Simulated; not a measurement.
C2H4O, SMILES `C=CO` (charge 0, multiplicity 1).

Z-matrix (Å, degrees):
```
C
C 1 1.3250
O 1 1.3665 2 122.40
H 3 0.9613 1 109.84 2 180.00
H 2 1.0792 1 119.81 3 -180.00
H 2 1.0815 5 118.77 1 -180.00
H 1 1.0856 2 121.94 5 0.00
```
Charge 0, multiplicity 1.

Frozen-core energies in 6-31g from the program at a geometry from B3LYP-D3(BJ)/def2-TZVP; the HF reference has <S^2> = 0.00 (restricted, and unstable towards unrestricted orbitals) and the T1 diagnostic is 0.012.

```csv
level,energy (Ha)
HF,-152.82337
MP2,-153.12158
CCSD,-153.14746
```

### Question
Estimate the energies of CCSD(T), CCSDT and CCSDT(Q), and give each level's difference from CCSDT(Q).

### Answer

```json
[
 {"level": "MP2", "energy (Ha)": "-153.12158", "difference from CCSDT(Q) (mHa)": "35.15"},
 {"level": "CCSD", "energy (Ha)": "-153.14746", "difference from CCSDT(Q) (mHa)": "9.28"},
 {"level": "CCSD(T)", "energy (Ha)": "-153.15532", "difference from CCSDT(Q) (mHa)": "1.41"},
 {"level": "CCSDT", "energy (Ha)": "-153.15579", "difference from CCSDT(Q) (mHa)": "0.94"},
 {"level": "CCSDT(Q)", "energy (Ha)": "-153.15673", "difference from CCSDT(Q) (mHa)": "0.00"}
]
```
